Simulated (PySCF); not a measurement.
From one molecule to another.

First species: C₄H₉FSi.
Geometry (GFN2-xTB, Å), atoms numbered from 1 in this order:
```xyz
15
C4H9FSi angstrom
C      2.213   -0.161    0.084
Si     0.553    0.736    0.267
C     -0.705    0.441   -1.149
C     -1.514   -0.512   -0.258
F     -2.859   -0.201   -0.243
C     -0.844   -0.275    1.103
H      2.849    0.347   -0.634
H      2.745   -0.186    1.029
H      2.082   -1.186   -0.252
H      0.712    2.122    0.717
H     -1.302    1.316   -1.395
H     -0.376   -0.007   -2.082
H     -1.457   -1.555   -0.585
H     -1.497    0.319    1.738
H     -0.606   -1.190    1.639
```

Second species: C₅H₇PS.
SMILES with atom numbers: `[CH3:1][c:2]1[p:3][cH:4][s:5][c:6]1[CH3:7]` (hydrogens: H8, H9, H10 on C1; H11 on C4; H12, H13, H14 on C7)

Levels: wB97X-D/def2-SVPD for dipole moment, HOMO energy, LUMO energy, HOMO–LUMO gap, static isotropic polarisability and electronic spatial extent ⟨r²⟩ about the centre of nuclear charge; TDDFT wB97X-D/def2-SVPD for lowest singlet excitation; TDA wB97X-D/def2-SVPD for lowest triplet excitation (Tamm–Dancoff); GFN2-xTB for rotational constant A and rotational constant C. Geometries: GFN2-xTB. Each species is one conformer at its optimised geometry, gas phase, non-relativistic unless stated; the electronic structure was computed with PySCF and density fitting.

(1) Which has the higher HOMO energy?

(2) Which has the higher ⟨r²⟩?

(3) Which has the higher LUMO energy?

(4) Which has the higher static isotropic polarisability?

(5) Which has the higher rotational constant C?

(6) Which has the higher S1 energy?

(7) Which has the higher HOMO–LUMO gap?

(8) Which of the two has the higher T1 energy, and by how much?

Answers

(1) The second: -8.42 eV against -9.90 eV, a difference of 1.48 eV.

(2) The second: 1034 bohr² against 824 bohr², a difference of 210 bohr².

(3) The first: 2.16 eV against 0.46 eV, a difference of 1.70 eV.

(4) The second: 99.4 au against 72.2 au, a difference of 27.2 au.

(5) The first: 1.548 GHz against 1.130 GHz, a difference of 0.418 GHz.

(6) The first: 7.70 eV against 4.96 eV, a difference of 2.74 eV.

(7) The first: 12.06 eV against 8.88 eV, a difference of 3.18 eV.

(8) The first: 6.99 eV against 3.10 eV, a difference of 3.89 eV.

On the first: The principal polarisabilities are 66.3, 67.5 and 82.8 au; their mean is the isotropic value. A dipole of 2.52 D is allowed in Cs, and pure rotational transitions are dipole-allowed.

On the second: The polarisability is 14.72 Å³ as a volume (1 au = 0.148185 Å³), or 1.46 au for each of the 68 electrons. The vertical singlet–triplet gap S1 − T1 is 1.86 eV (TDDFT singlet less Tamm–Dancoff triplet; S1: HOMO→LUMO, weight 0.73; T1: HOMO→LUMO, weight 0.94).

Timing: of two timed runs behind this (TDDFT wB97X-D/def2-SVPD; inputs of 14 to 15 atoms), the shorter took 39 s of wall time and the longer 94 s, on one thread of Arm Neoverse V1 (where recorded). Some hosts were shared with other jobs.
